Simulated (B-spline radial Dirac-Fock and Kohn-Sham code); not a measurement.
# Elastic and transport cross sections of rutherfordium for electrons

These are calculated numbers from a radial atomic solver; the model is relativistic (Dirac) partial waves in the static field of the Dirac-Fock atom with Furness-McCarthy exchange, without polarisation or absorption potentials. σ_tr1 and σ_tr2 weight the cross section with 1 − P₁ and 1 − P₂ of cos θ; "backward" is the share scattered beyond 90°.

```csv
energy (eV),σ (a₀²),σ_tr1 (a₀²),σ_tr2 (a₀²),σ/σ_tr1,backward (%)
5750,5.28,0.468,0.582,11.3,3.3
6820,4.84,0.375,0.490,12.9,2.7
10000,3.97,0.226,0.326,17.6,1.7
11200,3.74,0.193,0.286,19.3,1.5
11600,3.67,0.184,0.275,19.9,1.5
13000,3.45,0.157,0.241,21.9,1.3
14200,3.29,0.139,0.217,23.6,1.2
17500,2.93,0.104,0.169,28.2,0.97
20000,2.72,0.0860,0.143,31.6,0.85
20900,2.65,0.0807,0.135,32.9,0.82
21900,2.59,0.0755,0.127,34.2,0.78
25500,2.37,0.0608,0.105,39.0,0.68
27100,2.29,0.0557,0.0969,41.2,0.64
30000,2.16,0.0481,0.0849,44.9,0.58
50000,1.61,0.0229,0.0430,70.3,0.35
60800,1.44,0.0172,0.0330,83.6,0.28
61200,1.43,0.0171,0.0327,84.0,0.28
72200,1.30,0.0134,0.0262,97.4,0.24
87700,1.17,0.0101,0.0201,116,0.19
91500,1.14,0.00948,0.0189,120,0.18
95500,1.12,0.00891,0.0179,125,0.17
96300,1.11,0.00880,0.0177,126,0.17
97700,1.10,0.00862,0.0173,128,0.17
99300,1.09,0.00842,0.0169,130,0.17
100000,1.09,0.00833,0.0168,131,0.17
111000,?,?,?,?,?
128000,0.953,0.00582,0.0120,164,0.13
200000,0.764,0.00304,0.00652,251,0.073
300000,0.643,0.00170,0.00376,379,0.044
```

Problem. Fill in the row for 111 keV.

Solution. σ = 1.03 a₀², σ_tr1 = 0.00716 a₀², σ_tr2 = 0.0146 a₀², σ/σ_tr1 = 144, backward 0.15 %. The ratio σ/σ_tr1 is roughly the number of elastic collisions that randomise the direction.
